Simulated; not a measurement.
Reactions of `C[CH2][Al]([Cl])[Br]`.

Program: an electronic-structure code. Geometries: PBE0-D4/def2-TZVP. ΔE: electronic, gas phase. CCSD(T)/CBS is the MP2 limit (def2-TZVPP, def2-QZVPP) plus CCSD(T) − MP2 in def2-TZVPP, frozen cores. This one scheme is used for every species, atoms too. Functionals use def2-TZVPP. No spin–orbit coupling; open shells (•) take unrestricted orbitals. Spin–orbit coupling would lower the free atoms: a little for Al, C, Cl; clearly for Br. Bonds to Br are less sure, by a few kJ/mol each and by 10 to 20 or more in all where they break to atoms, as the def2 sets lack core-valence functions. Scalar relativity is left out up to krypton. Each species was taken in one conformer, which may not be the lowest.

```tsv
reaction	MP2/CBS(def2) (kJ/mol)	PBE-D4 (kJ/mol)	ωB97M-V (kJ/mol)
`C[CH2][Al]([Cl])[Br]` + H₂ → `C[CH2][AlH][Br]` + HCl	160	146	148
`C[CH2][Al]([Cl])[Br]` + HCl → `C[CH2][Al]([Cl])[Cl]` + HBr	3	0	-1
`C[CH2][Al]([Cl])[Br]` → `C[CH2][Al][Cl]`• + Br•	478	435	449
`C[CH2][Al]([Cl])[Br]` + H₂S → `[SH][Al]([Cl])[Br]` + ethane	-120	-114	-113
`C[CH2][Al]([Cl])[Br]` → Al• + Br• + 2 C• + Cl• + 5 H•	3693	3656	3623
`C[CH2][Al]([Cl])[Br]` + `BO[SiH2]Br` → `BO[SiH](C)Br` + `[CH3][Al]([Cl])[Br]`	-76	-74	-76
`C[CH2][Al]([Cl])[Br]` + H–F → `C[CH2][Al]([F])[Br]` + HCl	-14	-18	-22
`C[CH2][Al]([Cl])[Br]` + H–F → `[F][Al]([Cl])[Br]` + ethane	-176	-167	-176
`C[CH2][Al]([Cl])[Br]` + `[SiH3]O[Si]S` → `CS[Si]O[SiH3]` + `[CH3][Al]([Cl])[Br]`	-8	-10	-5
`C[CH2][Al]([Cl])[Br]` + H₂ → `[CH3][Al]([Cl])[Br]` + CH₄	-80	-81	-85
```

Problem. Give the CCSD(T)/CBS values in the same order. (Estimate.)

Solution. The program gave: 150, 2, 461, -116, 3628, -74, -18, -176, -6, -83 kJ/mol.

Largest T1 diagnostic: 0.018, for Al•.

Wall-clock times of runs on species here (2 to 11 atoms): PBE-D4/def2-TZVPP single point (19 runs), 0.1 to 5.5 s each; PBE0-D4/def2-TZVP vibrational analysis (18 runs), 0.15 s to 5.9 min each. They ran on 2 to 4 threads of various AMD EPYC, Arm Neoverse and Intel Xeon processors (where recorded). Some hosts were shared, so the times are rough. The program was a development build.
